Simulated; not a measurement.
Cm32+, configuration [Kr] 4d10 4f14 5s2 5p2.

Method: scalar-relativistic Kohn-Sham, LB94 model potential, spin-polarised, spherical densities, finite nucleus; open shells are filled with parallel spins first (spin-orbit coupling, left out, can overturn this in heavy ions); Fermi nuclear charge, rms radius 5.8153 fm; computed with a radial shooting solver on a logarithmic mesh with Libxc functionals.

Energy parts (hartree):
| part | energy |
|---|---|
| kinetic | 36939.0555 |
| electron-nucleus | -76198.5593 |
| Hartree | 8993.1455 |
(The LB94 potential has no energy functional, so no total or exchange-correlation energy is given.)

Orbitals (lengths in bohr, moments of r in powers of bohr; <r^-3> diverges for s and p1/2; r(max) is where P^2 peaks; r(90%) holds 90 % of the orbital's charge):
orbital	occ.	eigenvalue (hartree)	r(90%)	r(max)	<r^-3>
1s up	1	-4780.377	0.0238	0.007503	-
1s down	1	-4780.374	0.0238	0.007503	-
2s up	1	-938.7730	0.0839	0.04513	-
2s down	1	-938.7546	0.0839	0.04513	-
2p up	3	-774.9837	0.0828	0.03904	57420
2p down	3	-774.9589	0.0828	0.03904	57420
3s up	1	-266.5746	0.203	0.1280	-
3s down	1	-266.5546	0.203	0.1280	-
3p up	3	-221.5236	0.214	0.1318	14200
3p down	3	-221.5046	0.214	0.1318	14200
3d up	5	-184.9640	0.202	0.1079	1519
3d down	5	-184.9485	0.202	0.1079	1519
4s up	1	-94.51157	0.424	0.2836	-
4s down	1	-94.49361	0.424	0.2837	-
4p up	3	-79.71392	0.461	0.3047	3877
4p down	3	-79.70727	0.461	0.3048	3871
4d down	5	-65.72791	0.485	0.3066	385.3
4d up	5	-65.72582	0.484	0.3065	386.0
4f down	7	-51.33961	0.484	0.2613	90.09
4f up	7	-51.33815	0.484	0.2613	90.25
5s down	1	-45.28493	0.790	0.5609	-
5s up	1	-45.25399	0.792	0.5615	-
5p up	2	-39.79502	0.863	0.6126	1273
5p down	0	-39.79452	0.861	0.6114	1286

The highest occupied level is 5p up at -1082.9 eV. For comparison, the ionisation energy in NIST's Atomic Spectra Database is 1140 eV (theoretical). In exact Kohn-Sham theory the highest level is minus the ionisation energy, but local and semilocal functionals leave it too shallow, through self-interaction and a potential that decays too fast; potentials with the right tail come closer. The electron density at the nucleus is 9.67e+06 e/bohr^3 (large components only).

Timing: the calculation behind this took 0.24 s of wall time on one thread (processor not recorded).
